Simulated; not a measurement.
Consider the ligand exchange at the Si–C bond: `[SiH3][CH2][GeH2][SH]` + `C=CCN` → `C=CCN[SiH3]` + `[CH3][GeH2][SH]`.

Program: an electronic-structure code. Geometries: PBE0-D4/def2-TZVP. ΔE: electronic, gas phase. CCSD(T)/CBS adds triple-zeta CCSD(T) − MP2 to the extrapolated MP2 energy (def2 sets, frozen cores). DFT in def2-TZVPP. B3LYP here is the variant with VWN-RPA as its local correlation; programs differ in this. For Ge outer-core shells are correlated without core-valence functions, which leaves a few kJ/mol of doubt a bond. Scalar relativity is left out up to krypton. One conformer a species, not always the lowest.

| level | ΔE (kJ/mol) |
| --- | --- |
| ωB97M-V | -48.7 |
| B2PLYP | -54.1 |
| PBE | -46.8 |
| B3LYP | -56.1 |
| HF/def2-TZVPP | -61.4 |
| HF/def2-QZVPP | -62.4 |
| MP2/CBS(def2) | -49.0 |
| CCSD/CBS(def2) | -49.0 |

Q: What does CCSD(T)/CBS give? (An estimate is asked.)

A: The calculation gave: -47.2 kJ/mol. The listed levels differ from it by -1.5, -6.9, 0.4, -8.9, -14.2, -15.2, -1.8, -1.8 kJ/mol.

Largest T1 diagnostic among the species: 0.011.

The D4 term adds +3.2 kJ/mol with B3LYP and +1.8 kJ/mol with PBE0; it sums over pairs of atoms, weighted by their polarisabilities, and B3LYP, whose exchange is more repulsive, gets the larger term. In def2-TZVPP, CCSD(T) changes the Hartree–Fock value by +13.8 kJ/mol (the triples alone add +1.8 kJ/mol) and MP2 changes it by +12.0 kJ/mol.

CCSD(T)/CBS has its own doubt, a few kJ/mol and more with outer-core shells, so smaller differences from it don't rank the levels.

Wall times of runs on species here (9 to 14 atoms): PBE0-D4/def2-TZVPP single point (4 runs), 1.9 to 4.2 s each on 2 to 4 threads; CCSD(T)/def2-TZVPP single point (4 runs), 5.5 s to 5.4 min each on 2 to 4 threads, plus one NVIDIA H100 GPU for one of the runs. They ran on AMD EPYC 7B13 or AMD EPYC 7R13 (where recorded). Some hosts and some GPUs were shared with other jobs. The program was a development build.
